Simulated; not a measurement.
Species: the molybdenum ion Mo+. Configuration: [Ar] 3d10 4s1 4p6 4d6 (not the ground configuration). Calculated with a radial shooting solver on a logarithmic mesh with Libxc functionals: scalar-relativistic Kohn-Sham, PBE, spin-polarised, spherical densities, finite nucleus; open shells are filled with parallel spins first (spin-orbit coupling, left out, can overturn this in heavy ions); Fermi nuclear charge, rms radius 4.4091 fm.

Local quantities along the radius. ELF = 1/(1 + alpha^2) is the electron localisation function; alpha = (tau - tau_W)/tau_unif compares the Pauli kinetic energy density with that of the uniform gas (summed over spins). tau is taken from the large components.

```
   r/bohr * ELF (the largest magnitude, 1, reaches the edge; | marks zero)
 0.001198 |                                                      *
 0.001572 |                                                      *
  0.00208 |                                                      *
  0.00273 |                                                      *
 0.003583 |                                                      *
 0.004741 |                                                      *
 0.006223 |                                                      *
 0.008168 |                                                      *
  0.01081 |                                                      *
  0.01419 |                                                      *
  0.01862 |                                                     *
  0.02464 |                                                  *
  0.03234 |                                        *
  0.04279 |                      *
  0.05616 |                *
  0.07372 |                          *
  0.09754 |                                       *
    0.128 |                                        *
    0.168 |                         *
   0.2223 |               *
   0.2919 |                               *
   0.3831 |                                          *
   0.5069 |                                    *
   0.6653 |           *
   0.8733 |                 *
    1.155 |                                      *
    1.517 |                                   *
    1.991 |                      *
    2.634 |         *
    3.457 |  *
    4.538 |*
    6.004 *
```

On this mesh the ELF has minima near r = 0.056, 0.22, 0.76 bohr, which separate the shells, and maxima near 0.11 (0.77), 0.38 (0.77), 1.3 (0.72).

Self-consistent cycle (total energy in hartree, residual of the potential): 1: -4044.063894, 4e+00; 2: -4045.776710, 2e+00; 3: -4046.187566, 5e-01; 4: -4046.201155, 2e-01; 5: -4046.210053, 2e-02; 6: -4046.209797, 1e-02; 7: -4046.209832, 3e-04; 8: -4046.209832, 5e-05; 9: -4046.209832, 5e-06; 10: -4046.209832, 3e-06; 11: -4046.209832, 2e-06; 12: -4046.209832, 2e-06; 13: -4046.209832, 3e-08; 14: -4046.209832, 2e-08; 15: -4046.209832, 1e-08; 16: -4046.209832, 5e-09.

Run time: the calculation behind this needed 0.24 s of wall time on one thread (processor not recorded).
